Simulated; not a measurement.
`OCSC[SiH3]` → `[SiH3]OCCS`  (isomerisation)

Gas-phase electronic energies from the program, PBE0-D4/def2-TZVP geometries. CBS: MP2 limit from def2 TZ/QZ plus the TZ coupled-cluster correction, frozen cores. DFT in def2-TZVPP. B3LYP here is the variant with VWN-RPA as its local correlation; programs differ in this. HSE06 is defined as in plane-wave codes. One conformer a species, not always the lowest.

| level | ΔE (kcal/mol) | difference from CCSD(T)/CBS |
| --- | --- | --- |
| PBE-D4 | -16.9 | 4.9 |
| revPBE-D4 | -16.6 | 5.2 |
| BLYP-D4 | -19.9 | 1.9 |
| r2SCAN-D4 | -20.3 | 1.5 |
| B97M-V | -21.7 | 0.1 |
| B3LYP-D4 | -21.5 | 0.3 |
| r2SCANh-D4 | -20.7 | 1.1 |
| r2SCAN0-D4 | -21.3 | 0.5 |
| HSE06-D4 | -18.9 | 2.9 |
| BHLYP-D4 | -23.9 | -2.1 |
| CAM-B3LYP-D4 | -23.3 | -1.5 |
| ωB97X-V | -21.7 | 0.1 |
| ωB97M-V | -21.2 | 0.6 |
| B2PLYP | -22.9 | -1.1 |
| PBE | -17.7 | 4.1 |
| revPBE | -17.9 | 3.9 |
| BLYP | -21.5 | 0.3 |
| r2SCAN | -20.4 | 1.4 |
| B3LYP | -22.8 | -1.0 |
| r2SCANh | -20.9 | 0.9 |
| r2SCAN0 | -21.4 | 0.4 |
| HSE06 | -19.5 | 2.3 |
| BHLYP | -25.2 | -3.4 |
| CAM-B3LYP | -24.0 | -2.2 |
| LC-ωPBE | -21.3 | 0.5 |
| RPA@PBE/def2-TZVPP | -23.3 | -1.5 |
| HF/def2-SVP | -27.3 | -5.5 |
| MP2/def2-SVP | -23.0 | -1.2 |
| CCSD/def2-SVP | -23.9 | -2.1 |
| CCSD(T)/def2-SVP | -23.1 | -1.3 |
| HF/def2-TZVPP | -28.8 | -7.0 |
| MP2/def2-TZVPP | -22.3 | -0.5 |
| SCS-MP2/def2-TZVPP | -23.8 | -2.0 |
| CCSD/def2-TZVPP | -23.7 | -1.9 |
| CCSD(T)/def2-TZVPP | -22.5 | -0.7 |
| HF/def2-QZVPP | -29.1 | -7.3 |
| MP2/def2-QZVPP | -22.0 | -0.2 |
| SCS-MP2/def2-QZVPP | -23.5 | -1.7 |
| MP2/CBS(def2) | -21.5 | 0.3 |
| CCSD/CBS(def2) | -23.0 | -1.2 |
| CCSD(T)/CBS | -21.8 | 0 |

(1) What do rigid-rotor, harmonic-oscillator terms from PBE0-D4/def2-TZVP frequencies (298.15 K, 1 bar) make of the CCSD(T)/CBS value? (Estimate.)

Largest T1 diagnostic among the species: 0.011.

Answers

(1) The calculation gave: ΔZPE = -0.7 kcal/mol, ΔH = -22.3 kcal/mol, ΔS = 11 J/(mol·K), ΔG = -23.1 kcal/mol. Modes under 50 cm⁻¹ make the entropy rough.

From PBE to PBE0 (25 % exact exchange), in def2-TZVPP and without D4, ΔE moves by −1.9 kcal/mol. In def2-TZVPP, CCSD(T) changes the Hartree–Fock value by +6.3 kcal/mol (the triples alone add +1.2 kcal/mol) and MP2 changes it by +6.5 kcal/mol.

CCSD(T)/CBS has its own doubt, a few kJ/mol and more with outer-core shells, so smaller differences from it don't rank the levels.

Wall times of runs on species here (13 atoms): BLYP-D4/def2-TZVPP single point (2 runs), 1.9 to 3 s each; PBE0-D4/def2-TZVPP single point (2 runs), 2.9 to 4.9 s each; r2SCAN-D4/def2-TZVPP single point (2 runs), 3.6 to 7.5 s each; CCSD(T)/def2-SVP single point (2 runs), 4.5 to 9.6 s each; wB97M-V/def2-TZVPP single point (2 runs), 8.5 to 19 s each; CCSD(T)/def2-TZVPP single point (2 runs), 2.3 to 5.9 min each. They ran on 4 threads of Intel Xeon Platinum 8488C (where recorded). Some hosts were shared with other jobs. The program was a development build.
